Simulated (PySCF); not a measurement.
## Core levels of cis-Mo(NH3)2(CO)4 ([NH3]->[Mo](<-[NH3])(<-[C-]#[O+])(<-[C-]#[O+])(<-[C-]#[O+])<-[C-]#[O+], C4H6MoN2O4)

Geometry:
```tsv
atom	x (Å)	y (Å)	z (Å)
Mo1	-0.303	0.001	-0.304
N2	-0.207	-0.003	2.033
H3	-1.121	-0.326	2.350
H4	-0.069	0.917	2.447
H5	0.479	-0.630	2.453
C6	-0.302	-0.007	-2.257
O7	-0.299	-0.011	-3.416
N8	2.031	-0.005	-0.170
H9	2.369	0.417	-1.034
H10	2.437	-0.939	-0.130
H11	2.442	0.534	0.591
C12	-2.255	0.018	-0.339
O13	-3.414	0.027	-0.358
C14	-0.375	2.026	-0.398
O15	-0.490	3.166	-0.518
C16	-0.410	-2.024	-0.385
O17	-0.540	-3.162	-0.505
```

Calculated values (PySCF 2.14.0): core levels, PBE0/pcSseg-1 (x2c-TZVPall-2c with s functions decontracted on Mo), no solvent, finite nuclei, structure from PBE0-D3(BJ)/def2-SVP.

Spinor energies are not binding energies: they lack relaxation and carry the functional's self-interaction error, while the splittings of deep shells compare well with spectra.

Task: List the spinor energies −ε of Mo1 between 25 eV and 9 keV with their spin–orbit splittings (two-component X2C with spin–orbit coupling (screened-nuclear two-electron part)).

Result: 
```json
{"shell": "2s", "−ε (eV)": "2825.7", "splitting (eV)": ""}
{"shell": "2p1/2", "−ε (eV)": "2597.1", "splitting (eV)": "106.36"}
{"shell": "2p3/2", "−ε (eV)": "2490.7", "splitting (eV)": ""}
{"shell": "3s", "−ε (eV)": "489.2", "splitting (eV)": ""}
{"shell": "3p1/2", "−ε (eV)": "401.9", "splitting (eV)": "17.76"}
{"shell": "3p3/2", "−ε (eV)": "384.2", "splitting (eV)": ""}
{"shell": "3d3/2", "−ε (eV)": "230.03", "splitting (eV)": "3.29"}
{"shell": "3d5/2", "−ε (eV)": "226.74", "splitting (eV)": ""}
{"shell": "4s", "−ε (eV)": "68.10", "splitting (eV)": ""}
{"shell": "4p1/2", "−ε (eV)": "42.77", "splitting (eV)": "2.50"}
{"shell": "4p3/2", "−ε (eV)": "40.26", "splitting (eV)": ""}
```

The PySCF run behind this (17 atoms in its input) took 12 min on one thread of Arm Neoverse V1, with a peak memory of 2.1 GiB. The host was shared with other jobs.
